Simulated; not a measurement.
Input (B3LYP-D3(BJ)/def2-TZVP):

Input:
```yaml
crystal:
  periodic: [false, false, false]
  atoms:
    - {symbol: O, position_ang: [1.13832749, 0.09842861, -0.43021201]}
    - {symbol: B, position_ang: [-0.00473980, -0.00158993, -0.00577259]}
    - {symbol: O, position_ang: [-1.15121847, -0.09696577, 0.41018126]}
    - {symbol: H, position_ang: [2.03951863, 0.12686580, -0.74612254]}
    - {symbol: H, position_ang: [-2.04658084, -0.13884671, 0.74169722]}
basis:
  gaussian:
    orbitals: def2-TZVP
hamiltonian:
  xc: b3lyp
  dispersion: d3bj
total_charge: 1
relax: {f_tol: 0.002, max_steps: 150}
```

Output:

```
WARN dft: RAYON_NUM_THREADS=1 ignored (pool sized by the plan → 1); use --threads N
Functional definition: B3LYP
integrals: 0.02 GiB planned
559 factors; their error is unknown
mean field: 0.25 GiB planned
mean field evaluation 1: about -4780.2514 eV, gradient 1.1e2 eV
mean field evaluation 2: about -4756.4914 eV, gradient 1.6e2 eV
mean field evaluation 4: about -4798.7960 eV, gradient 4.4e0 eV
mean field evaluation 8: about -4798.8352 eV, gradient 1.5e-2 eV
mean field evaluation 16: about -4798.8469 eV, gradient 1.9e-5 eV
mean field -4798.84694689 eV, -176.3543725228 hartree, gradient 1.9e-5 eV, S^2 0.000000; 0 other end points of the search recorded, 0 dependent functions left out
the calculation of the forces begins
reference -4798.84710265 eV, -176.3543782469 hartree; 11, 11 occupied and 94, 94 virtual orbitals, 559 factors
relax step   1: F+E_penalty+E_count = -4798.92900233 eV  Δ(F+E_penalty+E_count) = +0.000e0 eV  max|allowed force component| = 7.462e-1 eV/Å  Δτ_max = 0.0000 Å  (28 SCF iters, accepted)
these checks for a lower state are left out or cut short: starts, cluster_reference, orbital_swaps, neighbouring_geometries, increment
integrals: 0.02 GiB planned
559 factors; their error is unknown
mean field: 0.25 GiB planned
mean field -4798.86290998 eV, -176.3549591555 hartree, gradient 4.9e-6 eV, S^2 0.000000; 0 other end points of the search recorded, 0 dependent functions left out
the calculation of the forces begins
reference -4798.86306637 eV, -176.3549649030 hartree; 11, 11 occupied and 94, 94 virtual orbitals, 559 factors
relax step   2: F+E_penalty+E_count = -4798.94469132 eV  Δ(F+E_penalty+E_count) = -1.569e-2 eV  max|allowed force component| = 8.947e-2 eV/Å  Δτ_max = 0.0155 Å  (32 SCF iters, accepted)
these checks for a lower state are left out or cut short: starts, cluster_reference, orbital_swaps, neighbouring_geometries, increment
integrals: 0.02 GiB planned
559 factors; their error is unknown
mean field: 0.25 GiB planned
mean field -4798.86358582 eV, -176.3549839924 hartree, gradient 7.0e-6 eV, S^2 0.000000; 0 other end points of the search recorded, 0 dependent functions left out
the calculation of the forces begins
reference -4798.86374239 eV, -176.3549897461 hartree; 11, 11 occupied and 94, 94 virtual orbitals, 559 factors
relax step   3: F+E_penalty+E_count = -4798.94530809 eV  Δ(F+E_penalty+E_count) = -6.168e-4 eV  max|allowed force component| = 5.535e-2 eV/Å  Δτ_max = 0.0039 Å  (32 SCF iters, accepted)
these checks for a lower state are left out or cut short: starts, cluster_reference, orbital_swaps, neighbouring_geometries, increment
integrals: 0.02 GiB planned
559 factors; their error is unknown
mean field: 0.25 GiB planned
mean field evaluation 32: about -4798.8572 eV, gradient 2.7e-2 eV
mean field -4798.86823106 eV, -176.3551547016 hartree, gradient 5.5e-6 eV, S^2 0.000000; 0 other end points of the search recorded, 0 dependent functions left out
the calculation of the forces begins
reference -4798.86838860 eV, -176.3551604913 hartree; 11, 11 occupied and 94, 94 virtual orbitals, 559 factors
relax step   4: F+E_penalty+E_count = -4798.94999304 eV  Δ(F+E_penalty+E_count) = -4.685e-3 eV  max|allowed force component| = 3.961e-1 eV/Å  Δτ_max = 0.0305 Å  (32 SCF iters, accepted)
these checks for a lower state are left out or cut short: starts, cluster_reference, orbital_swaps, neighbouring_geometries, increment
integrals: 0.02 GiB planned
559 factors; their error is unknown
mean field: 0.24 GiB planned
mean field -4798.94091986 eV, -176.3578259660 hartree, gradient 7.8e-6 eV, S^2 0.000000; 0 other end points of the search recorded, 0 dependent functions left out
the calculation of the forces begins
reference -4798.94108393 eV, -176.3578319952 hartree; 11, 11 occupied and 94, 94 virtual orbitals, 559 factors
relax step   5: F+E_penalty+E_count = -4799.02306619 eV  Δ(F+E_penalty+E_count) = -7.307e-2 eV  max|allowed force component| = 1.026e0 eV/Å  Δτ_max = 0.1449 Å  (34 SCF iters, accepted)
these checks for a lower state are left out or cut short: starts, cluster_reference, orbital_swaps, neighbouring_geometries, increment
integrals: 0.02 GiB planned
559 factors; their error is unknown
mean field: 0.24 GiB planned
mean field -4798.98342643 eV, -176.3593880535 hartree, gradient 8.8e-6 eV, S^2 0.000000; 0 other end points of the search recorded, 0 dependent functions left out
the calculation of the forces begins
reference -4798.98359118 eV, -176.3593941078 hartree; 11, 11 occupied and 94, 94 virtual orbitals, 559 factors
relax step   6: F+E_penalty+E_count = -4799.06580438 eV  Δ(F+E_penalty+E_count) = -4.274e-2 eV  max|allowed force component| = 5.042e-1 eV/Å  Δτ_max = 0.1286 Å  (36 SCF iters, accepted)
these checks for a lower state are left out or cut short: starts, cluster_reference, orbital_swaps, neighbouring_geometries, increment
integrals: 0.02 GiB planned
559 factors; their error is unknown
mean field: 0.24 GiB planned
mean field -4798.99926675 eV, -176.3599701746 hartree, gradient 1.0e-5 eV, S^2 0.000000; 0 other end points of the search recorded, 0 dependent functions left out
the calculation of the forces begins
reference -4798.99943312 eV, -176.3599762883 hartree; 11, 11 occupied and 94, 94 virtual orbitals, 559 factors
relax step   7: F+E_penalty+E_count = -4799.08178741 eV  Δ(F+E_penalty+E_count) = -1.598e-2 eV  max|allowed force component| = 8.044e-1 eV/Å  Δτ_max = 0.0724 Å  (29 SCF iters, accepted)
these checks for a lower state are left out or cut short: starts, cluster_reference, orbital_swaps, neighbouring_geometries, increment
integrals: 0.02 GiB planned
559 factors; their error is unknown
mean field: 0.25 GiB planned
mean field evaluation 64: about -4798.9839 eV, gradient 2.3e-1 eV
mean field -4798.98399290 eV, -176.3594088710 hartree, gradient 1.4e-5 eV, S^2 0.000000; 0 other end points of the search recorded, 0 dependent functions left out
the calculation of the forces begins
reference -4798.98415913 eV, -176.3594149798 hartree; 11, 11 occupied and 94, 94 virtual orbitals, 559 factors
relax step   8: F+E_penalty+E_count = -4799.06722456 eV  Δ(F+E_penalty+E_count) = +1.456e-2 eV  max|allowed force component| = 4.153e-1 eV/Å  Δτ_max = 0.2000 Å  (35 SCF iters, rejected (line search))
these checks for a lower state are left out or cut short: starts, cluster_reference, orbital_swaps, neighbouring_geometries, increment
integrals: 0.02 GiB planned
559 factors; their error is unknown
mean field: 0.24 GiB planned
mean field -4799.01901980 eV, -176.3606960856 hartree, gradient 1.1e-5 eV, S^2 0.000000; 0 other end points of the search recorded, 0 dependent functions left out
the calculation of the forces begins
reference -4799.01918575 eV, -176.3607021842 hartree; 11, 11 occupied and 94, 94 virtual orbitals, 559 factors
relax step   9: F+E_penalty+E_count = -4799.10195296 eV  Δ(F+E_penalty+E_count) = -2.017e-2 eV  max|allowed force component| = 2.342e-1 eV/Å  Δτ_max = 0.0995 Å  (34 SCF iters, accepted)
these checks for a lower state are left out or cut short: starts, cluster_reference, orbital_swaps, neighbouring_geometries, increment
integrals: 0.02 GiB planned
559 factors; their error is unknown
mean field: 0.25 GiB planned
mean field -4799.02585684 eV, -176.3609473424 hartree, gradient 1.2e-5 eV, S^2 0.000000; 0 other end points of the search recorded, 0 dependent functions left out
the calculation of the forces begins
reference -4799.02602295 eV, -176.3609534469 hartree; 11, 11 occupied and 94, 94 virtual orbitals, 559 factors
relax step  10: F+E_penalty+E_count = -4799.10897695 eV  Δ(F+E_penalty+E_count) = -7.024e-3 eV  max|allowed force component| = 2.659e-1 eV/Å  Δτ_max = 0.0653 Å  (30 SCF iters, accepted)
these checks for a lower state are left out or cut short: starts, cluster_reference, orbital_swaps, neighbouring_geometries, increment
integrals: 0.02 GiB planned
559 factors; their error is unknown
mean field: 0.25 GiB planned
mean field -4799.02754382 eV, -176.3610093378 hartree, gradient 1.2e-5 eV, S^2 0.000000; 0 other end points of the search recorded, 0 dependent functions left out
the calculation of the forces begins
reference -4799.02771037 eV, -176.3610154583 hartree; 11, 11 occupied and 94, 94 virtual orbitals, 559 factors
relax step  11: F+E_penalty+E_count = -4799.11061751 eV  Δ(F+E_penalty+E_count) = -1.641e-3 eV  max|allowed force component| = 2.539e-1 eV/Å  Δτ_max = 0.0314 Å  (30 SCF iters, accepted)
these checks for a lower state are left out or cut short: starts, cluster_reference, orbital_swaps, neighbouring_geometries, increment
integrals: 0.02 GiB planned
559 factors; their error is unknown
mean field: 0.25 GiB planned
mean field evaluation 96: about -4799.0286 eV, gradient 1.2e-5 eV
mean field -4799.02856100 eV, -176.3610467185 hartree, gradient 1.2e-5 eV, S^2 0.000000; 0 other end points of the search recorded, 0 dependent functions left out
the calculation of the forces begins
reference -4799.02872767 eV, -176.3610528435 hartree; 11, 11 occupied and 94, 94 virtual orbitals, 559 factors
relax step  12: F+E_penalty+E_count = -4799.11160618 eV  Δ(F+E_penalty+E_count) = -9.887e-4 eV  max|allowed force component| = 2.790e-2 eV/Å  Δτ_max = 0.0107 Å  (32 SCF iters, accepted)
these checks for a lower state are left out or cut short: starts, cluster_reference, orbital_swaps, neighbouring_geometries, increment
integrals: 0.02 GiB planned
559 factors; their error is unknown
mean field: 0.24 GiB planned
mean field -4799.02862930 eV, -176.3610492283 hartree, gradient 1.3e-5 eV, S^2 0.000000; 0 other end points of the search recorded, 0 dependent functions left out
the calculation of the forces begins
reference -4799.02879589 eV, -176.3610553506 hartree; 11, 11 occupied and 94, 94 virtual orbitals, 559 factors
relax step  13: F+E_penalty+E_count = -4799.11167297 eV  Δ(F+E_penalty+E_count) = -6.678e-5 eV  max|allowed force component| = 1.367e-3 eV/Å  Δτ_max = 0.0025 Å  (31 SCF iters, accepted)
integrals: 0.02 GiB planned
559 factors; their error is unknown
mean field: 0.24 GiB planned
mean field -4799.02862930 eV, -176.3610492283 hartree, gradient 7.4e-5 eV, S^2 0.000000; 1 other end points of the search recorded, 0 dependent functions left out
the calculation of the forces begins
reference -4799.02879589 eV, -176.3610553506 hartree; 11, 11 occupied and 94, 94 virtual orbitals, 559 factors
Total energy: -4799.11183956 eV, -176.3641071491 hartree
Atom 0 at     1.074409     0.316198    -0.592390 Å, force    -0.001367     0.000048     0.000496 eV/Å
Atom 1 at    -0.043896     0.001947    -0.112146 Å, force     0.000740    -0.000291     0.000169 eV/Å
Atom 2 at    -1.215162    -0.306674     0.223739 Å, force     0.000217     0.000121    -0.000173 eV/Å
Atom 3 at     1.982444    -0.003245    -0.473144 Å, force     0.000229    -0.000052    -0.000210 eV/Å
Atom 4 at    -1.822488    -0.020333     0.923712 Å, force     0.000180     0.000174    -0.000282 eV/Å
Dipole moment:     0.137781    -0.015095     0.375567 e Å
```
